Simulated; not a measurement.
`BNCC=C` + `N=CCS` → `BC(=N)CS` + `C=CCN`  (formal exchange of groups at a B–N bond)

Gas-phase electronic energies from the program, PBE0-D4/def2-TZVP geometries. CBS: MP2 limit from def2 TZ/QZ plus the TZ coupled-cluster correction, frozen cores. DFT in def2-TZVPP. B3LYP here is the variant with VWN-RPA as its local correlation; programs differ in this. Each species was taken in one conformer, which may not be the lowest. Close contacts that the SMILES don't draw, and that count in the energies: S···B 2.14 Å in `BC(=N)CS`.

```tsv
level	ΔE (kJ/mol)	difference from CCSD(T)/CBS
PBE-D4	132.0	-19.5
r2SCAN-D4	141.3	-10.2
PBE0-D4	138.4	-13.1
ωB97X-V	150.8	-0.7
ωB97M-V	151.0	-0.5
PBE	135.3	-16.2
r2SCAN	141.8	-9.7
B3LYP	163.0	11.5
MP2/def2-TZVPP	150.4	-1.1
SCS-MP2/def2-TZVPP	157.8	6.3
CCSD/def2-TZVPP	159.4	7.9
HF/def2-QZVPP	191.0	39.5
SCS-MP2/def2-QZVPP	157.0	5.5
HF/CBS(def2)	191.0	39.5
MP2/CBS(def2)	148.5	-3.0
CCSD/CBS(def2)	157.5	6.0
CCSD(T)/CBS	151.5	0
```

Largest T1 diagnostic among the species: 0.013.

From PBE to PBE0 (25 % exact exchange), in def2-TZVPP and without D4, ΔE moves by +5.7 kJ/mol. The D4 term adds −5.5 kJ/mol with B3LYP and −2.6 kJ/mol with PBE0; it sums over pairs of atoms, weighted by their polarisabilities, and B3LYP, whose exchange is more repulsive, gets the larger term.

CCSD(T)/CBS has its own doubt, a few kJ/mol and more with outer-core shells, so smaller differences from it don't rank the levels.

Wall times of runs on species here (9 to 13 atoms): PBE-D4/def2-TZVPP single point (4 runs), 2 to 3 s each; wB97X-V/def2-TZVPP single point (4 runs), 5.5 to 10 s each; MP2/def2-QZVPP single point (4 runs), 16 to 28 s each; PBE0-D4/def2-TZVP vibrational analysis (3 runs), 86 s to 2.8 min each. They ran on 2 to 4 threads of Arm Neoverse V1 (where recorded). Some hosts were shared with other jobs. The program was a development build.
